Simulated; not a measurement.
Reactions of FH3O2Si, SMILES `O[SiH](O)F`.

Computed with an electronic-structure code on PBE0-D4/def2-TZVP structures; ΔE is electronic, products minus reactants. CCSD(T)/CBS is the MP2 limit (def2-TZVPP, def2-QZVPP) plus CCSD(T) − MP2 in def2-TZVPP, frozen cores. This one scheme is used for every species, atoms too. Open shells (•) are unrestricted, without spin–orbit coupling. Bonds to Ge are less sure, by a few kJ/mol each and by 10 to 20 or more in all where they break to atoms, as the def2 sets lack core-valence functions. Scalar relativity is left out up to krypton. Each species was taken in one conformer, which may not be the lowest.

| reaction | CCSD(T)/CBS(def2) (kcal/mol) |
| --- | --- |
| `O[SiH](O)F` + `CN[SiH2]O` → `CN([SiH2]O)[SiH](O)F` + H₂O | 9.0 |
| `O[SiH](O)F` + `NBS` → `O[SiH](F)NBS` + H₂O | 11.7 |
| `O[SiH](O)F` + `[SiH3]O[Si]1(Cl)CO1` → `O[Si](O)(F)O[SiH3]` + `Cl[SiH]1CO1` | -2.7 |
| `O[SiH](O)F` + `O[SiH2]C[SiH](O)Cl` → `O[Si@H](Cl)C[Si@@H](O)F` + `O[SiH2]O` | 2.8 |
| `O[SiH](O)F` + `CN([SiH3])CF` → `CN([SiH3])[SiH](O)O` + difluoromethane | 27.8 |
| `O[SiH](O)F` + `F[C](F)F`• → `O[Si](O)F`• + trifluoromethane | -10.0 |
| `O[SiH](O)F` + `O[SiH2][CH2][GeH2][OH]` → `[OH][GeH2][SiH](O)F` + `OC[SiH2]O` | ? |
| `O[SiH](O)F` → H• + `O[Si](O)F`• | ? |
| `O[SiH](O)F` + `[NH2][GeH2][OH]` → `[OH][GeH2][NH][SiH](O)F` + H₂O | ? |
| `O[SiH](O)F` + `CCC[SiH2]S` → `C[SiH](O)F` + `OCC[SiH2]S` | 36.3 |

Problem. Fill in the missing values. (An estimate is asked.)

Solution. The program gave: `O[SiH](O)F` + `O[SiH2][CH2][GeH2][OH]` → `[OH][GeH2][SiH](O)F` + `OC[SiH2]O`: +63.3 kcal/mol; `O[SiH](O)F` → H• + `O[Si](O)F`•: +104.5 kcal/mol; `O[SiH](O)F` + `[NH2][GeH2][OH]` → `[OH][GeH2][NH][SiH](O)F` + H₂O: +3.8 kcal/mol.

Largest T1 diagnostic: 0.014, for `F[C](F)F`•.

Wall-clock times of runs on species here (3 to 15 atoms): PBE0-D4/def2-TZVPP single point (26 runs), 0.2 to 8 s each on 2 to 4 threads, plus one NVIDIA H100 GPU for 7 of the runs; PBE0-D4/def2-TZVP vibrational analysis (16 runs), 0.8 s to 3.5 min each on 2 to 4 threads. They ran on various AMD EPYC and Arm Neoverse processors (where recorded). Some hosts and some GPUs were shared, and the program was a development build.
